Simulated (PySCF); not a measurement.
## A survey of ¹⁹F NMR shifts

[PySCF 2.14: shieldings: GIAO PBE0/pcSseg-1; structure optimised with GFN2-xTB; single conformer; no relativistic terms; no solvent model; fast rotation and ring inversion assumed for equivalent nuclei]

Shieldings were converted by a linear fit to measured shifts: ¹⁹F (scatter 6.0 ppm rms, 7.0 ppm with the 5 outliers that the fit left out vs CFCl3, solution or neat liquid, with a term for F on sp3 carbon). Occasional misses reach two or three times the rms, and more in compound classes unlike the fitted ones.

Q: Give the ¹⁹F shifts of `O=P1(C(F)=C(F)F)CCCC1`.

A: 
```
                                                                   compound           environment  δ (ppm)
[O:1]=[P:2]1([C:3]([F:4])=[C:5]([F:6])[F:7])[CH2:8][CH2:9][CH2:10][CH2:11]1  F7: vinylic fluorine    -87.5
[O:1]=[P:2]1([C:3]([F:4])=[C:5]([F:6])[F:7])[CH2:8][CH2:9][CH2:10][CH2:11]1  F6: vinylic fluorine   -110.4
[O:1]=[P:2]1([C:3]([F:4])=[C:5]([F:6])[F:7])[CH2:8][CH2:9][CH2:10][CH2:11]1  F4: vinylic fluorine   -197.3
```

Q: Order these by ¹⁹F shift, lowest first.
A. FC(F)C([SiH3])=C=S
B. O=C(F)c1cc(Cl)co1
C. C[P@]1(=O)C=C(C(F)(F)F)CC1
D. C=C(C)P(C(C)=O)C(F)(F)F
E. CC[C@@](C)(CF)C(=O)Cl
F. FC[C@H]1CS1

A: E (-235.0 ppm, fluorine on an sp3 carbon), F (-201.3 ppm, fluorine on an sp3 carbon), A (-93.5 ppm, fluorine of a CF2 group), C (-71.1 ppm, fluorine of a CF3 group), D (-49.4 ppm, fluorine of a CF3 group), B (10.1 ppm, fluorine bonded to C).

Time and hardware: 7 timed runs behind this (PBE0/pcSseg-1 NMR shielding; inputs of 10 to 19 atoms) needed 11 s to 3.2 min of wall time each (median 60 s), on one thread of various AMD EPYC, Arm Neoverse and Intel Xeon processors (where recorded). Some hosts were shared, so the times are rough.
